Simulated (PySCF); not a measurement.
PySCF input (M06-2X/6-31G* with LANL2DZ past Ar (5d)):

```python
from pyscf import gto, dft

mol = gto.M(
    atom='''
    Se   -0.00483803   -0.00060100    0.68657595
    Cl    1.11237023    1.27416554   -0.67765679
    Cl   -1.10269418   -1.27296353   -0.69549512
    ''',
    basis={'default': '6-31g*', 'Se': 'lanl2dz'},
    ecp={'Se': 'lanl2dz'},
    charge=1,
    spin=1,
    verbose=4,
)

mf = dft.UKS(mol, xc='m062x')
mf.grids.level = 4
mf.conv_tol = 1e-9
mf.max_cycle = 100
mf.max_memory = 1500
mf.kernel()
if not mf.converged:
    mf = mf.newton()
    mf.kernel(mf.make_rdm1())
mo, _, stable, _ = mf.stability(return_status=True)
if not stable:
    mf.kernel(mf.make_rdm1(mo, mf.mo_occ))
    stable = mf.stability(return_status=True)[2]
mf.dip_moment()
```

Output:

```
PySCF version 2.14.0

[INPUT] verbose = 4
[INPUT] num. atoms = 3
[INPUT] num. electrons = 39
[INPUT] charge = 1
[INPUT] spin (= nelec alpha-beta = 2S) = 1
[INPUT] symmetry False subgroup None
[INPUT] Mole.unit = angstrom
[INPUT] Symbol           X                Y                Z      unit          X                Y                Z       unit  Magmom
[INPUT]  1 Se    -0.004838030000  -0.000601000000   0.686575950000 AA   -0.009142551682  -0.001135725401   1.297440509213 Bohr   0.0
[INPUT]  2 Cl     1.112370230000   1.274165540000  -0.677656790000 AA    2.102075083819   2.407823907959  -1.280585739552 Bohr   0.0
[INPUT]  3 Cl    -1.102694180000  -1.272963530000  -0.695495120000 AA   -2.083789999352  -2.405552438260  -1.314295297772 Bohr   0.0

nuclear repulsion = 94.918981934291
number of shells = 20
number of NR pGTOs = 114
number of NR cGTOs = 44
basis = {'default': '6-31g*', 'Se': 'lanl2dz'}
ecp = {'Se': 'lanl2dz'}

******** <class 'pyscf.dft.uks.UKS'> ********
method = UKS
initial guess = minao
damping factor = 0
level_shift factor = 0
DIIS = <class 'pyscf.scf.diis.CDIIS'>
diis_start_cycle = 1
diis_space = 8
diis_damp = 0
SCF conv_tol = 1e-09
SCF conv_tol_grad = None
SCF max_cycles = 100
direct_scf = True
direct_scf_tol = 1e-13
number electrons alpha = 20  beta = 19
XC library pyscf.dft.libxc version 7.1.2
    S. Lehtola, C. Steigemann, M. J. T. Oliveira, and M. A. L. Marques,  SoftwareX 7, 1–5 (2018)
XC functionals = m062x
    Y. Zhao and D. G. Truhlar,  Theor. Chem. Acc. 120, 215 (2008)
    Y. Zhao and D. G. Truhlar,  Theor. Chem. Acc. 120, 215 (2008)
radial grids:
    Treutler-Ahlrichs [JCP 102, 346 (1995); DOI:10.1063/1.469408] (M4) radial grids

becke partition: Becke, JCP 88, 2547 (1988); DOI:10.1063/1.454033
pruning grids: <function nwchem_prune>
grids dens level: 4
symmetrized grids: False
atomic radii adjust function: <function treutler_atomic_radii_adjust>
small_rho_cutoff = 0
Set gradient conv threshold to 3.16228e-05
tot grids = 87568
init E= -914.549143892752
  alpha nocc = 20  HOMO = -0.0155097893987559  LUMO = 0.0649143400071586
  beta  nocc = 19  HOMO = -0.208785591934912  LUMO = -0.0155097893987524

WARN: HOMO -0.0155097893987559 >= LUMO -0.0155097893987524

cycle= 1 E= -928.462556776686  delta_E= -13.9  |g|= 0.795  |ddm|= 2.55
  alpha nocc = 20  HOMO = -0.557031406526215  LUMO = -0.433376056131179
  beta  nocc = 19  HOMO = -0.556851502822522  LUMO = -0.535019274417
  HOMO = -0.556851502823  LUMO = -0.535019274417  gap/eV = 0.59409
cycle= 2 E= -927.951559634209  delta_E= 0.511  |g|= 1.17  |ddm|= 2.49
  alpha nocc = 20  HOMO = -0.610192353949103  LUMO = -0.379170124007225
  beta  nocc = 19  HOMO = -0.647098111043153  LUMO = -0.486219167832189
  HOMO = -0.610192353949  LUMO = -0.486219167832  gap/eV = 3.37348
cycle= 3 E= -929.105887588823  delta_E= -1.15  |g|= 0.0517  |ddm|= 1.55
  alpha nocc = 20  HOMO = -0.585172685027857  LUMO = -0.319730018428123
  beta  nocc = 19  HOMO = -0.616362195260037  LUMO = -0.415999865631179
  HOMO = -0.585172685028  LUMO = -0.415999865631  gap/eV = 4.60343
cycle= 4 E= -929.107944654208  delta_E= -0.00206  |g|= 0.0286  |ddm|= 0.119
  alpha nocc = 20  HOMO = -0.591631072212436  LUMO = -0.326498291375825
  beta  nocc = 19  HOMO = -0.625530822344141  LUMO = -0.420435229483783
  HOMO = -0.591631072212  LUMO = -0.420435229484  gap/eV = 4.65848
cycle= 5 E= -929.108448724648  delta_E= -0.000504  |g|= 0.00345  |ddm|= 0.0364
  alpha nocc = 20  HOMO = -0.592533305394092  LUMO = -0.327511118076847
  beta  nocc = 19  HOMO = -0.626103588851647  LUMO = -0.421776689668416
  HOMO = -0.592533305394  LUMO = -0.421776689668  gap/eV = 4.64652
cycle= 6 E= -929.108476056587  delta_E= -2.73e-05  |g|= 0.00151  |ddm|= 0.0105
  alpha nocc = 20  HOMO = -0.592566410191022  LUMO = -0.327463460335767
  beta  nocc = 19  HOMO = -0.626341836659228  LUMO = -0.421715992216672
  HOMO = -0.592566410191  LUMO = -0.421715992217  gap/eV = 4.64908
cycle= 7 E= -929.108482201723  delta_E= -6.15e-06  |g|= 0.000749  |ddm|= 0.00521
  alpha nocc = 20  HOMO = -0.592604829360873  LUMO = -0.327471793950745
  beta  nocc = 19  HOMO = -0.626498064326  LUMO = -0.421678407596652
  HOMO = -0.592604829361  LUMO = -0.421678407597  gap/eV = 4.65114
cycle= 8 E= -929.108483628702  delta_E= -1.43e-06  |g|= 0.000354  |ddm|= 0.00269
  alpha nocc = 20  HOMO = -0.592622377401877  LUMO = -0.327492889412402
  beta  nocc = 19  HOMO = -0.626580812728341  LUMO = -0.421678630144839
  HOMO = -0.592622377402  LUMO = -0.421678630145  gap/eV = 4.65162
cycle= 9 E= -929.108483895408  delta_E= -2.67e-07  |g|= 0.000176  |ddm|= 0.00122
  alpha nocc = 20  HOMO = -0.592626814535503  LUMO = -0.327508803750841
  beta  nocc = 19  HOMO = -0.626623604602427  LUMO = -0.421686247465882
  HOMO = -0.592626814536  LUMO = -0.421686247466  gap/eV = 4.65153
cycle= 10 E= -929.108483962715  delta_E= -6.73e-08  |g|= 5.29e-05  |ddm|= 0.000624
  alpha nocc = 20  HOMO = -0.59261739988122  LUMO = -0.327502853886986
  beta  nocc = 19  HOMO = -0.626623777429138  LUMO = -0.421677204519849
  HOMO = -0.592617399881  LUMO = -0.42167720452  gap/eV = 4.65152
cycle= 11 E= -929.108483974434  delta_E= -1.17e-08  |g|= 1.99e-05  |ddm|= 0.000297
  alpha nocc = 20  HOMO = -0.592622728560176  LUMO = -0.327508922240135
  beta  nocc = 19  HOMO = -0.626627069634104  LUMO = -0.421681589605484
  HOMO = -0.59262272856  LUMO = -0.421681589605  gap/eV = 4.65155
cycle= 12 E= -929.108483975858  delta_E= -1.42e-09  |g|= 1.27e-05  |ddm|= 0.000124
  alpha nocc = 20  HOMO = -0.592620984845265  LUMO = -0.327507619431307
  beta  nocc = 19  HOMO = -0.626623987692725  LUMO = -0.421679566918328
  HOMO = -0.592620984845  LUMO = -0.421679566918  gap/eV = 4.65155
cycle= 13 E= -929.108483976191  delta_E= -3.32e-10  |g|= 2.47e-06  |ddm|= 4.91e-05
  alpha nocc = 20  HOMO = -0.592621006779989  LUMO = -0.327507760825186
  beta  nocc = 19  HOMO = -0.626623581640605  LUMO = -0.421679705830595
  HOMO = -0.59262100678  LUMO = -0.421679705831  gap/eV = 4.65155
Extra cycle  E= -929.108483976207  delta_E= -1.64e-11  |g|= 1.86e-06  |ddm|= 9.09e-06
converged SCF energy = -929.108483976207  <S^2> = 0.75222242  2S+1 = 2.0022212
uhf_internal: lowest eigs of H = [0.15522577 0.16799577 0.17034475]
<class 'pyscf.dft.uks.UKS'> wavefunction is stable in the internal stability analysis

WARN: System has nonzero charge 1; the dipole moment is origin-dependent.
Location of origin: [0. 0. 0.]

Dipole moment(X, Y, Z, Debye): -0.00875, -0.00111,  1.23781
```

The dipole moment of an ion depends on the origin.

The geometry given is a B3LYP-D3(BJ)/def2-TZVP minimum of the species of charge 0 and multiplicity 1, not of this state.
